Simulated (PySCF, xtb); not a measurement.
BH2F, SMILES BF.

Harmonic wavenumbers (cm⁻¹) from xtb 6.7.1 with GFN2-xTB at its own minimum, in rising order: 865, 950, 1124, 1310, 2620, 2668.

### Question
What does PySCF 2.14.0 with PBE0-D3(BJ)/def2-TZVPD give at its own minimum? (The exact figures need the calculation; the answer reports its results.)

### Answer
1014, 1077, 1178, 1358, 2573, 2677. Paired by order, the mean absolute difference is 72 cm⁻¹ and the zero-point energies are 13.6 and 14.1 kcal/mol.
